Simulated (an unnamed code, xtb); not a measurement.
A geometry optimisation of C2F2Ge with r2SCAN-D4/def2-SVP

The starting geometry of this gas-phase singlet has its atoms placed at random.

```xyz
5

C    -0.3275   -0.2875    1.3115
C     1.1954    0.9404    0.3846
F     1.1639   -0.2195    0.5526
F    -0.2617    1.2380   -1.5884
Ge   -1.1232    1.3170    0.0684
```

Problem. One run relaxed it with r2SCAN-D4/def2-SVP. What is a likely outcome?

Solution. It ends as `FC#[C][Ge][F]`. Distances that change by over a tenth: C1–Ge5 (2.18 → 1.94 Å), C2–Ge5 (2.37 → 3.16 Å). Contacts that close: C1–C2 (2.16 → 1.23 Å).

The energy falls by 9.11 eV over 18 steps:

| step | E − E(last) (eV) |
| --- | --- |
| 1 | 9.111 |
| 3 | 6.062 |
| 5 | 4.010 |
| 7 | 2.229 |
| 9 | 1.047 |
| 10 | 0.772 |
| 12 | 0.217 |
| 14 | 0.070 |
| 16 | 0.002 |
| 18 | 0.000 |

Final geometry (Å):

| atom | x (Å) | y (Å) | z (Å) |
| --- | --- | --- | --- |
| C | 0.1567 | 0.5825 | 0.3876 |
| C | 1.1342 | -0.0028 | 0.8448 |
| F | 2.1535 | -0.6134 | 1.2929 |
| F | -1.3332 | 1.4587 | -1.7745 |
| Ge | -1.4642 | 1.5633 | -0.0220 |

From the same start GFN2-xTB reaches the same bonding as this run.

From so rough a start the end depends on the optimiser's path, so another program may land elsewhere. The end wasn't checked by frequencies. Run with the unnamed code, 62 s on 1 thread of Arm Neoverse V1, with other jobs on the host.
